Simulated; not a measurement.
Es2+, configuration [Rn] 5f11. All-electron calculation, non-relativistic Kohn-Sham, r2SCAN, spin-unpolarised, spherical densities, point nucleus; meta-GGA in the generalised Kohn-Sham scheme; relativity is left out, which matters for an element this heavy. Program: a radial shooting solver on a logarithmic mesh with Libxc functionals.

Radial electron density D(r) = 4 pi r^2 rho(r):

```
   r/bohr * D(r) (the largest magnitude, 184, reaches the edge; | marks zero)
 0.001279 |  *
 0.001733 |     *
 0.002368 |        *
 0.003209 |             *
 0.004384 |                    *
 0.005989 |                            *
 0.008117 |                                  *
  0.01109 |                                     *
  0.01503 |                                    *
  0.02053 |                                   *
  0.02783 |                                        *
  0.03801 |                                                   *
  0.05193 |                                                      *
  0.07038 |                                                *
  0.09616 |                                                   *
   0.1303 |                                                     *
    0.178 |                                       *
   0.2413 |                                        *
   0.3296 |                                   *
   0.4503 |               *
   0.6103 |              *
   0.8338 |           *
     1.13 |     *
    1.544 |  *
    2.092 |*
    2.858 *
    3.905 *
    5.292 *
```

D(r) has 5 maxima, at r = 0.0115, 0.0472, 0.117, 0.270, 0.640 bohr, and minima at 0.0193, 0.0769, 0.201, 0.520 bohr, inside which lie 1.89, 11.40, 31.17, 61.98 electrons.

Timing: the calculation behind this took 0.15 s of wall time on one thread (processor not recorded).
